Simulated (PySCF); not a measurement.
Record of a relaxation.

Ru(PH3)2(CO)3, C3H6O3P2Ru (singlet state).
Bonds: Ru1–P2, Ru1–P6, Ru1–C10, Ru1–C12, Ru1–C14, C10–O11, C12–O13, C14–O15. Hydrogens: H3, H4, H5 on P2; H7, H8, H9 on P6.

Method: PBE0-D3(BJ)/def2-SVP geometry optimisation, gas phase, def2 core potentials past Kr in PySCF 2.14.0; density fitting, grid level 1; the optimiser is geomeTRIC in internal coordinates, started from a GFN2-xTB structure with every atom displaced at random (about 0.03 Å). The frame can shift and turn from step to step; on so coarse a grid that alone can change the energy by a few meV, and forces under 0.02 eV/Å are noise.

Step 0: E = -30481.4139 eV, largest atomic force 6.929 eV/Å
```
atom  x, y, z in Å  |  force x, y, z in eV/Å
Ru1     0.063   -0.070    0.010   -3.019   2.647  -0.118
P2     -0.025   -0.020    2.259    0.857  -1.207   0.182
H3      0.645    0.910    2.998    0.833   1.239   0.422
H4      0.529   -1.091    3.000   -0.152  -0.285   0.019
H5     -1.184    0.129    2.974   -1.231  -0.056   0.347
P6     -0.016    0.008   -2.278    2.003  -0.442  -0.108
H7      0.640   -1.014   -3.015   -0.084  -0.155   0.054
H8      0.594    1.040   -3.043   -0.074   0.246   0.279
H9     -1.185   -0.032   -2.957   -1.584  -0.017  -0.678
C10     1.914    0.003    0.025   -1.416  -0.614  -0.149
O11     3.045    0.003    0.013    2.836   0.212   0.040
C12    -0.923    1.680    0.025   -3.215   4.596  -0.351
O13    -1.588    2.711   -0.004    3.836  -5.766   0.216
C14    -1.005   -1.646    0.022   -0.001  -1.955  -0.230
O15    -1.536   -2.687    0.014    0.413   1.556   0.075
```

Step 1: E = -30482.1514 eV, largest atomic force 0.490 eV/Å
```
atom  x, y, z in Å  |  force x, y, z in eV/Å
Ru1     0.008   -0.004    0.024   -0.197   0.191  -0.371
P2      0.017   -0.035    2.333    0.097   0.149   0.288
H3      0.742    0.966    3.044   -0.062  -0.032  -0.118
H4      0.558   -1.147    3.039   -0.091  -0.002  -0.113
H5     -1.202    0.084    3.056    0.028  -0.042  -0.068
P6     -0.013    0.013   -2.297    0.271  -0.192  -0.166
H7      0.637   -1.029   -3.018   -0.070  -0.005   0.079
H8      0.587    1.087   -3.009   -0.069   0.054   0.093
H9     -1.253   -0.021   -2.992    0.029   0.024   0.084
C10     1.924    0.000    0.054   -0.309  -0.111  -0.062
O11     3.075   -0.002    0.065    0.257   0.040   0.015
C12    -0.958    1.648   -0.072    0.059  -0.161   0.337
O13    -1.579    2.612   -0.155   -0.097   0.245  -0.079
C14    -1.012   -1.617   -0.005    0.215  -0.428   0.104
O15    -1.565   -2.631   -0.024   -0.063   0.270  -0.024
```

Step 2: E = -30482.1802 eV, largest atomic force 0.349 eV/Å
```
atom  x, y, z in Å  |  force x, y, z in eV/Å
Ru1     0.015   -0.011    0.006   -0.161   0.145   0.096
P2     -0.004   -0.008    2.317    0.096   0.045   0.144
H3      0.709    1.008    3.014   -0.046  -0.044  -0.053
H4      0.519   -1.121    3.027   -0.026  -0.012  -0.019
H5     -1.238    0.110    3.013    0.036  -0.009  -0.055
P6      0.009   -0.008   -2.310    0.025  -0.020  -0.019
H7      0.654   -1.054   -3.022   -0.017  -0.010   0.032
H8      0.599    1.081   -3.005   -0.027   0.015   0.008
H9     -1.236   -0.040   -2.994    0.052   0.011   0.021
C10     1.931   -0.012    0.016   -0.026  -0.037  -0.053
O11     3.084   -0.007    0.017   -0.022   0.007   0.017
C12    -0.956    1.645    0.005    0.141  -0.291  -0.131
O13    -1.569    2.616   -0.031   -0.124   0.276   0.044
C14    -0.988   -1.639    0.001    0.188  -0.102  -0.050
O15    -1.561   -2.638   -0.010   -0.091   0.026   0.017
```

Step 3: E = -30482.1860 eV, largest atomic force 0.070 eV/Å
```
atom  x, y, z in Å  |  force x, y, z in eV/Å
Ru1     0.005   -0.005    0.008   -0.049   0.040   0.003
P2      0.002   -0.007    2.321    0.001   0.023   0.003
H3      0.712    1.009    3.013   -0.001  -0.009   0.006
H4      0.521   -1.127    3.021    0.002  -0.009   0.002
H5     -1.233    0.105    3.012    0.001   0.005   0.003
P6      0.014   -0.012   -2.303   -0.027   0.032   0.000
H7      0.661   -1.064   -3.002    0.010  -0.007   0.004
H8      0.599    1.081   -2.995    0.004  -0.005  -0.011
H9     -1.227   -0.046   -2.991    0.011  -0.004  -0.011
C10     1.919   -0.008    0.013    0.058   0.015   0.008
O11     3.073   -0.001    0.014   -0.056  -0.012  -0.001
C12    -0.963    1.650   -0.008   -0.039  -0.028  -0.043
O13    -1.568    2.630   -0.045    0.056  -0.015   0.025
C14    -0.982   -1.644   -0.002    0.068  -0.002   0.015
O15    -1.568   -2.636   -0.013   -0.037  -0.024  -0.002
```

Step 4: E = -30482.1871 eV, largest atomic force 0.049 eV/Å
```
atom  x, y, z in Å  |  force x, y, z in eV/Å
Ru1     0.001   -0.004    0.007    0.006  -0.019   0.020
P2      0.000   -0.004    2.321   -0.019   0.005  -0.025
H3      0.710    1.010    3.014    0.011   0.003   0.012
H4      0.519   -1.126    3.017    0.003   0.000   0.001
H5     -1.234    0.106    3.012   -0.005   0.006   0.010
P6      0.014   -0.013   -2.306   -0.023   0.020   0.013
H7      0.665   -1.068   -2.997    0.009   0.000  -0.003
H8      0.599    1.078   -2.999    0.009  -0.007  -0.006
H9     -1.223   -0.051   -2.999   -0.003  -0.006  -0.011
C10     1.914   -0.004    0.014    0.038   0.011  -0.002
O11     3.068    0.002    0.017   -0.025  -0.007   0.001
C12    -0.963    1.649   -0.012   -0.041   0.006  -0.026
O13    -1.558    2.636   -0.044    0.029   0.006   0.017
C14    -0.978   -1.648    0.003    0.014  -0.011  -0.004
O15    -1.567   -2.639   -0.005   -0.003  -0.006   0.004
```

Step 5: E = -30482.1877 eV, largest atomic force 0.036 eV/Å
```
atom  x, y, z in Å  |  force x, y, z in eV/Å
Ru1    -0.003   -0.005    0.006    0.017  -0.008  -0.002
P2     -0.007    0.002    2.321   -0.016  -0.015  -0.029
H3      0.704    1.015    3.014    0.010   0.005   0.005
H4      0.511   -1.121    3.017   -0.001   0.005   0.004
H5     -1.241    0.114    3.012   -0.002   0.007   0.006
P6      0.013   -0.017   -2.307   -0.009  -0.003   0.008
H7      0.670   -1.073   -2.990    0.004   0.005  -0.004
H8      0.601    1.071   -3.004    0.005  -0.003   0.002
H9     -1.219   -0.060   -3.010   -0.006  -0.005  -0.003
C10     1.911   -0.001    0.012   -0.016   0.000   0.011
O11     3.064    0.005    0.015    0.011  -0.001  -0.002
C12    -0.963    1.651   -0.014   -0.015   0.022  -0.005
O13    -1.542    2.647   -0.036    0.014  -0.011   0.006
C14    -0.972   -1.657    0.006   -0.020  -0.010   0.000
O15    -1.561   -2.648    0.002    0.025   0.011   0.003
```

Step 6: E = -30482.1879 eV, largest atomic force 0.026 eV/Å
```
atom  x, y, z in Å  |  force x, y, z in eV/Å
Ru1    -0.006   -0.006    0.004    0.010   0.001   0.010
P2     -0.012    0.006    2.318   -0.007  -0.009  -0.006
H3      0.701    1.019    3.011    0.004   0.002  -0.002
H4      0.505   -1.116    3.017   -0.004   0.002   0.002
H5     -1.246    0.122    3.009    0.000   0.005   0.001
P6      0.012   -0.020   -2.309    0.000  -0.011   0.000
H7      0.671   -1.077   -2.989    0.000   0.003  -0.003
H8      0.602    1.065   -3.006   -0.001   0.001   0.003
H9     -1.219   -0.066   -3.015   -0.002  -0.002   0.003
C10     1.909    0.001    0.014   -0.026  -0.005  -0.002
O11     3.061    0.006    0.019    0.018   0.002   0.001
C12    -0.961    1.652   -0.015    0.007   0.014  -0.004
O13    -1.531    2.654   -0.032   -0.003  -0.002   0.002
C14    -0.967   -1.662    0.009   -0.018  -0.002  -0.010
O15    -1.552   -2.656    0.009    0.020   0.001   0.005
```

Step 7: E = -30482.1880 eV, largest atomic force 0.027 eV/Å
```
atom  x, y, z in Å  |  force x, y, z in eV/Å
Ru1    -0.007   -0.007    0.003   -0.009   0.008  -0.001
P2     -0.020    0.013    2.316    0.007  -0.001   0.016
H3      0.697    1.026    3.006   -0.002  -0.003  -0.007
H4      0.491   -1.107    3.021   -0.007  -0.002   0.000
H5     -1.254    0.138    3.006    0.002   0.004  -0.005
P6      0.010   -0.027   -2.310    0.008  -0.012  -0.009
H7      0.670   -1.084   -2.989   -0.003  -0.001   0.001
H8      0.602    1.057   -3.009   -0.007   0.004   0.003
H9     -1.220   -0.074   -3.018    0.002   0.001   0.005
C10     1.906    0.001    0.014   -0.015  -0.010   0.000
O11     3.059    0.007    0.020    0.011   0.004   0.001
C12    -0.956    1.656   -0.018    0.027   0.000   0.003
O13    -1.515    2.664   -0.029   -0.018   0.009  -0.004
C14    -0.960   -1.668    0.013   -0.003   0.008  -0.006
O15    -1.535   -2.668    0.017    0.007  -0.011   0.004
```

Step 8: E = -30482.1880 eV, largest atomic force 0.022 eV/Å
```
atom  x, y, z in Å  |  force x, y, z in eV/Å
Ru1    -0.008   -0.007    0.002   -0.017   0.009   0.001
P2     -0.023    0.017    2.315    0.008   0.005   0.019
H3      0.696    1.029    3.003   -0.002  -0.004  -0.005
H4      0.484   -1.103    3.024   -0.006  -0.003  -0.002
H5     -1.258    0.147    3.003    0.002   0.004  -0.004
P6      0.008   -0.031   -2.311    0.008  -0.006  -0.006
H7      0.668   -1.089   -2.989   -0.002  -0.002   0.003
H8      0.601    1.052   -3.010   -0.007   0.003   0.000
H9     -1.222   -0.078   -3.017    0.003   0.001   0.003
C10     1.905    0.000    0.015   -0.001  -0.007  -0.005
O11     3.058    0.006    0.023   -0.001   0.003   0.002
C12    -0.952    1.659   -0.021    0.022  -0.002   0.004
O13    -1.509    2.668   -0.031   -0.012   0.002  -0.005
C14    -0.957   -1.671    0.015    0.007   0.009  -0.006
O15    -1.524   -2.674    0.023   -0.001  -0.011   0.003
```

Task: Summarise the path.

Result: The energy falls by 74.69 kJ/mol from step 0 to step 8; nine tenths of that is first reached at step 1. It falls at every step. The largest force goes from 6.929 to 0.022 eV/Å. Among the bonds Ru1–C12 changes most, from 2.009 to 1.915 Å; the atoms move by 0.063 Å rms after alignment.

Task: Follow the three bonds and two angles with the largest change from start to end.

Result: 
| step | E above end (kJ/mol) | largest force (eV/Å) | Ru1–C12 (Å) | C12–O13 (Å) | P6–H9 (Å) | Ru1–C14–O15 (°) | C10–Ru1–C14 (°) |
| --- | --- | --- | --- | --- | --- | --- | --- |
| 0 | 74.69 | 6.929 | 2.009 | 1.227 | 1.352 | 172.9 | 126.4 |
| 1 | 3.53 | 0.490 | 1.917 | 1.150 | 1.422 | 176.3 | 122.4 |
| 2 | 0.75 | 0.349 | 1.919 | 1.150 | 1.422 | 178.2 | 121.6 |
| 3 | 0.19 | 0.070 | 1.917 | 1.153 | 1.419 | 179.4 | 121.0 |
| 4 | 0.08 | 0.049 | 1.914 | 1.153 | 1.419 | 179.7 | 120.8 |
| 5 | 0.02 | 0.036 | 1.914 | 1.153 | 1.419 | 179.6 | 120.5 |
| 6 | 0.01 | 0.026 | 1.914 | 1.153 | 1.419 | 179.7 | 120.3 |
| 7 | 0.00 | 0.027 | 1.914 | 1.153 | 1.419 | 179.9 | 120.1 |
| 8 | 0.00 | 0.022 | 1.915 | 1.153 | 1.419 | 179.8 | 119.9 |

What follows is the cost of the whole optimisation. The run took 3.7 min wall on one thread of an Arm Neoverse V1, no GPU, on a shared host, and the process peaked at 0.84 GiB of memory.
